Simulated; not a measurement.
All-electron atom: neutral meitnerium in [Hg] 5f14 6p4 6d7 7s2 6f2 (a chosen configuration; the ground configuration is not known). Method: Dirac Kohn-Sham, XLYP, spin-unpolarised, spherical densities, finite nucleus; open shells fill j = l - 1/2 first; Fermi nuclear charge, rms radius 6.02 fm (estimated from 0.836 A^(1/3) + 0.57 fm); computed with a radial shooting solver on a logarithmic mesh with Libxc functionals.

Unscreened Slater integrals over Kohn-Sham orbitals (cm^-1). Large and small components are both included. Empty in this configuration: 6f7/2.

| integral | value |
|---|---|
| F0(6f5/2,6f5/2) | 19376 |
| F2(6f5/2,6f5/2) | 9535.0 |
| F4(6f5/2,6f5/2) | 6079.0 |
| F0(6f5/2,6d5/2) | 26330 |
| F2(6f5/2,6d5/2) | 2847.7 |
| F4(6f5/2,6d5/2) | 962.16 |
| G1(6f5/2,6d5/2) | 1162.3 |
| G3(6f5/2,6d5/2) | 687.61 |
| G5(6f5/2,6d5/2) | 478.31 |
| F0(6f5/2,7s1/2) | 26191 |
| G3(6f5/2,7s1/2) | 1391.6 |
| F0(6f5/2,6d3/2) | 26350 |
| F2(6f5/2,6d3/2) | 2582.8 |
| G1(6f5/2,6d3/2) | 948.49 |
| G3(6f5/2,6d3/2) | 565.58 |
| F0(6f5/2,6f7/2) | 19312 |
| F2(6f5/2,6f7/2) | 9519.6 |
| F4(6f5/2,6f7/2) | 6072.2 |
| G2(6f5/2,6f7/2) | 9519.3 |
| G4(6f5/2,6f7/2) | 6072.1 |
| G6(6f5/2,6f7/2) | 4402.1 |
| F0(6d5/2,6d5/2) | 110100 |
| F2(6d5/2,6d5/2) | 58866 |
| F4(6d5/2,6d5/2) | 39512 |
| F0(6d5/2,7s1/2) | 92474 |
| G2(6d5/2,7s1/2) | 33925 |
| F0(6d5/2,6d3/2) | 113330 |
| F2(6d5/2,6d3/2) | 60446 |
| G2(6d5/2,6d3/2) | 60155 |
| G4(6d5/2,6d3/2) | 40433 |
| F0(6d5/2,6f7/2) | 26090 |
| F2(6d5/2,6f7/2) | 2749.8 |
| F4(6d5/2,6f7/2) | 909.70 |
| G1(6d5/2,6f7/2) | 1067.0 |
| G3(6d5/2,6f7/2) | 633.31 |
| G5(6d5/2,6f7/2) | 441.17 |
| F0(7s1/2,7s1/2) | 83122 |
| F0(7s1/2,6d3/2) | 94064 |
| G2(7s1/2,6d3/2) | 30401 |
| F0(7s1/2,6f7/2) | 25963 |
| G3(7s1/2,6f7/2) | 1312.6 |
| F0(6d3/2,6d3/2) | 116930 |
| F2(6d3/2,6d3/2) | 62604 |
| F0(6d3/2,6f7/2) | 26109 |
| F2(6d3/2,6f7/2) | 2490.6 |
| G3(6d3/2,6f7/2) | 517.15 |
| G5(6d3/2,6f7/2) | 361.79 |
| F0(6f7/2,6f7/2) | 19249 |
| F2(6f7/2,6f7/2) | 9505.1 |
| F4(6f7/2,6f7/2) | 6066.1 |
| F6(6f7/2,6f7/2) | 4398.6 |

Cost: the run behind this took 0.33 s on one thread (processor not recorded).
